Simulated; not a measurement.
Reactions of `[SiH3]OB(S)Cl`.

Calculated with an electronic-structure code (gas phase, PBE0-D4/def2-TZVP geometries, no zero-point term in ΔE). CBS: MP2 limit from def2 TZ/QZ plus the TZ coupled-cluster correction, frozen cores. This one scheme is used for every species. DFT in def2-TZVPP. Open shells (•) are unrestricted, without spin–orbit coupling. For Ga outer-core shells are correlated without core-valence functions, which leaves a few kJ/mol of doubt a bond. Scalar relativity is left out up to krypton. Each species was taken in one conformer, which may not be the lowest.

```json
{"reaction": "`[SiH3]OB(S)Cl` + `CCCO` → `CCCO[SiH3]` + `OB(S)Cl`", "r2SCAN-D4 (kJ/mol)": "-7", "PBE-D4 (kJ/mol)": "-7"}
{"reaction": "`[SiH3]OB(S)Cl` + NH₃ → `NB(Cl)O[SiH3]` + H₂S", "r2SCAN-D4 (kJ/mol)": "-41", "PBE-D4 (kJ/mol)": "-36"}
{"reaction": "`[SiH3]OB(S)Cl` → `[SiH3]O[B]Cl`• + `[SH]`•", "r2SCAN-D4 (kJ/mol)": "428", "PBE-D4 (kJ/mol)": "443"}
{"reaction": "`[SiH3]OB(S)Cl` + HCl → `SB(Cl)Cl` + `O[SiH3]`", "r2SCAN-D4 (kJ/mol)": "43", "PBE-D4 (kJ/mol)": "38"}
{"reaction": "`[SiH3]OB(S)Cl` + H–F → `FB(Cl)O[SiH3]` + H₂S", "r2SCAN-D4 (kJ/mol)": "-75", "PBE-D4 (kJ/mol)": "-64"}
{"reaction": "`[SiH3]OB(S)Cl` + `N=C=O` → `O=C=N[SiH3]` + `OB(S)Cl`", "r2SCAN-D4 (kJ/mol)": "-3", "PBE-D4 (kJ/mol)": "-5"}
{"reaction": "`[SiH3]OB(S)Cl` + `[OH][Ga]([OH])[CH2]F` → `FCB(Cl)O[SiH3]` + `[OH][Ga]([OH])[SH]`", "r2SCAN-D4 (kJ/mol)": "-50", "PBE-D4 (kJ/mol)": "-43"}
{"reaction": "`[SiH3]OB(S)Cl` + H₂S → `[SiH3]OB(S)S` + HCl", "r2SCAN-D4 (kJ/mol)": "20", "PBE-D4 (kJ/mol)": "17"}
{"reaction": "`[SiH3]OB(S)Cl` + `ClC1C=C1` → `[SiH3]C1(Cl)C=C1` + `OB(S)Cl`", "r2SCAN-D4 (kJ/mol)": "84", "PBE-D4 (kJ/mol)": "73"}
{"reaction": "`[SiH3]OB(S)Cl` + `O[Si]S` → `[SiH3]OB(S)S` + `O[Si]Cl`", "r2SCAN-D4 (kJ/mol)": "-29", "PBE-D4 (kJ/mol)": "-28"}
```

(1) Give the CCSD(T)/CBS values in the same order. (An estimate is asked.)

Largest T1 diagnostic: 0.018, for `N=C=O`.

## Answers

(1) The program gave: -4, -42, 446, 47, -68, -2, -50, 19, 87, -31 kJ/mol.

Wall times of runs on species here (2 to 15 atoms): PBE-D4/def2-TZVPP single point (24 runs), 0.2 to 6 s each on 2 to 4 threads; r2SCAN-D4/def2-TZVPP single point (24 runs), 0.45 to 9 s each on 2 to 4 threads; CCSD(T)/def2-TZVPP single point (24 runs), 0.25 s to 12 min each on 2 to 4 threads, plus one NVIDIA H100 GPU for 3 of the runs; PBE0-D4/def2-TZVP vibrational analysis (18 runs), 1.2 s to 3.7 min each on 2 to 4 threads. They ran on various AMD EPYC and Arm Neoverse processors (where recorded). Some hosts and some GPUs were shared with other jobs. The program was a development build.
